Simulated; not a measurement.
Reactions of `N=CC(N)BF`.

Calculated with an electronic-structure code (gas phase, PBE0-D4/def2-TZVP geometries, no zero-point term in ΔE). CCSD(T)/CBS is the MP2 limit (def2-TZVPP, def2-QZVPP) plus CCSD(T) − MP2 in def2-TZVPP, frozen cores. This one scheme is used for every species, atoms too. DFT in def2-TZVPP. Open shells (•) are unrestricted, without spin–orbit coupling. Spin–orbit coupling would lower the free atoms: a little for B, C, F. Bonds to As, Ge, Se are less sure, by a few kJ/mol each and by 10 to 20 or more in all where they break to atoms, as the def2 sets lack core-valence functions. Scalar relativity is left out up to krypton. One conformer a species, not always the lowest.

```csv
reaction,CCSD(T)/CBS(def2) (kcal/mol)
`N=CC(N)BF` + `[NH2][GeH2][OH]` → `[NH2][GeH2][O]BF` + `N=CCN`,-40.4
`N=CC(N)BF` + H₂ → `NCBF` + `C=N`,-8.3
`N=CC(N)BF` + `C[Si](C)(C)O` → `C[Si](C)(C)OBF` + `N=CCN`,-38.8
`N=CC(N)BF` + `[AsH3]` → `FB[AsH2]` + `N=CCN`,?
`N=CC(N)BF` + `OC[SeH]` → `N=COC[SeH]` + `NCBF`,0.0
`N=CC(N)BF` + H₂ → `N=CCN` + `BF`,?
`N=CC(N)BF` → `NC1NCB1F`,5.6
`N=CC(N)BF` → B• + 2 C• + F• + 6 H• + 2 N•,?
`N=CC(N)BF` + `O[SiH3]` → `FBO[SiH3]` + `N=CCN`,-37.1
`N=CC(N)BF` + H₂O → `NC(O)BF` + `C=N`,14.3
```

Q: Fill in the missing values. (Estimate.)

A: The calculation gave: `N=CC(N)BF` + `[AsH3]` → `FB[AsH2]` + `N=CCN`: -3.9 kcal/mol; `N=CC(N)BF` + H₂ → `N=CCN` + `BF`: -5.1 kcal/mol; `N=CC(N)BF` → B• + 2 C• + F• + 6 H• + 2 N•: +1133.4 kcal/mol.

Largest T1 diagnostic: 0.014, for B•.

Wall times of runs on species here (2 to 17 atoms): PBE0-D4/def2-TZVPP single point (19 runs), 0.05 to 9 s each on 2 to 4 threads, plus one NVIDIA H100 GPU for one of the runs; PBE0-D4/def2-TZVP vibrational analysis (15 runs), 0.15 s to 3.7 min each on 2 to 4 threads, plus one NVIDIA H100 GPU for one of the runs. They ran on various AMD EPYC and Arm Neoverse processors (where recorded). Some hosts and some GPUs were shared with other jobs. The program was a development build.
